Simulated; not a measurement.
Isolated molecules relaxed with PBE0-D4/def2-TZVP; ΔE leaves out vibrations. CBS: MP2 limit from def2 TZ/QZ plus the TZ coupled-cluster correction, frozen cores. DFT in def2-TZVPP. For Ga outer-core shells are correlated without core-valence functions, which leaves a few kJ/mol of doubt a bond. Scalar relativity is left out up to krypton. Each species was taken in one conformer, which may not be the lowest.

Reaction (cleavage of the Si–Ga bond): `[SiH3][Ga]1[O][SiH2][S]1` + `BNCC=C` → `BN([SiH3])CC=C` + `[O]1[SiH2][S][GaH]1`

CCSD(T)/CBS gives -2.7 kJ/mol.

Problem. Another level gave -4.5 kJ/mol. Which?
A. CAM-B3LYP-D4/def2-TZVPP
B. B2PLYP/def2-TZVPP
C. MP2/def2-TZVPP
D. revPBE-D4/def2-TZVPP

Solution. A. CAM-B3LYP-D4 -4.5, revPBE-D4 6.6, MP2/def2-TZVPP -13.7, B2PLYP -0.2 kJ/mol.

Problem. What do rigid-rotor, harmonic-oscillator terms from PBE0-D4/def2-TZVP frequencies (298.15 K, 1 bar) make of the CCSD(T)/CBS value? (An estimate is asked.)

Solution. The calculation gave: ΔZPE = -7.7 kJ/mol, ΔH = -12.8 kJ/mol, ΔS = -30 J/(mol·K), ΔG = -4.0 kJ/mol. Modes under 50 cm⁻¹ make the entropy rough.

Largest T1 diagnostic among the species: 0.015.

From PBE to PBE0 (25 % exact exchange), in def2-TZVPP and without D4, ΔE moves by −6.6 kJ/mol. Leaving LDA and LC-ωPBE aside and taking each functional with its dispersion term where it has one, the values, not all of them listed here, spread over 20.7 kJ/mol, from ωB97M-V to PBE-D4. LDA lies −11.8 kJ/mol from PBE without D4.

CCSD(T)/CBS has its own doubt, a few kJ/mol and more with outer-core shells, so smaller differences from it don't rank the levels.

Wall times of runs on species here (7 to 16 atoms): revPBE-D4/def2-TZVPP single point (4 runs), 1.5 to 3.4 s each on 2 to 4 threads, plus one NVIDIA H100 GPU for one of the runs; PBE0-D4/def2-TZVP vibrational analysis (4 runs), 1.8 to 2.8 min each on 2 to 4 threads, plus one NVIDIA H100 GPU for one of the runs. They ran on various AMD EPYC and Arm Neoverse processors. The hosts and some GPUs were shared, and the program was a development build.
